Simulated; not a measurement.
Input file:

```yaml
crystal:
  periodic: [false, false, false]
  atoms:
    - { symbol: Si, position_ang: [0.0, 0.0, 0.0] }
    - { symbol: O, position_ang: [0.0, 0.0, 2.03] }
    - { symbol: H, position_ang: [-0.9095, -0.2814, 2.3671] }
    - { symbol: Si, position_ang: [2.0935, 0.0, -0.7393] }
    - { symbol: H, position_ang: [2.5508, -1.3762, -0.9079] }
    - { symbol: H, position_ang: [2.1573, 0.6939, -2.0222] }
    - { symbol: H, position_ang: [2.951, 0.6823, 0.2255] }
    - { symbol: Si, position_ang: [-1.0456, 1.8115, -0.7393] }
    - { symbol: H, position_ang: [-2.4302, 1.478, -1.0607] }
    - { symbol: H, position_ang: [-1.0215, 2.8436, 0.2931] }
    - { symbol: H, position_ang: [-0.3743, 2.3069, -1.9374] }
    - { symbol: "N", position_ang: [-0.8572, -1.4851, -0.6061] }
    - { symbol: H, position_ang: [-1.3922, -2.1014, 0.0704] }
    - { symbol: H, position_ang: [-0.8219, -1.7344, -1.6357] }
    - { symbol: "N", position_ang: [0.7889, -1.8507, 0.6685] }
    - { symbol: H, position_ang: [0.253, -2.7488, 0.4953] }
    - { symbol: H, position_ang: [1.7191, -1.8781, 1.1759] }
    - { symbol: H, position_ang: [0.4879, -1.1446, 1.7311] }
basis:
  gaussian: { orbitals: def2-SVP }
hamiltonian:
  xc: hf
relax:
  f_tol: 0.15
  max_steps: 25
  restrain:
    - { distance: [0, 14], at: 1.82, k: 30.0 }
    - { distance: [17, 1], at: 1.01, k: 30.0 }
    - { distance: [0, 1], at: 2.88, k: 30.0 }
    - { distance: [17, 14], at: 2.26, k: 30.0 }
```

Run as:

```bash
$ dft run input.yaml --threads 4 --pin off --max-ram 5120MiB --backend cpu --events-out ev --progress --plain --runs-dir out
```

Hardware: 4 threads of Arm Neoverse V1, on a shared host.

Task: Roughly how long does this run take, and how much memory?

Result: 57 s, with a peak of 0.46 GiB, for 25 ionic steps.
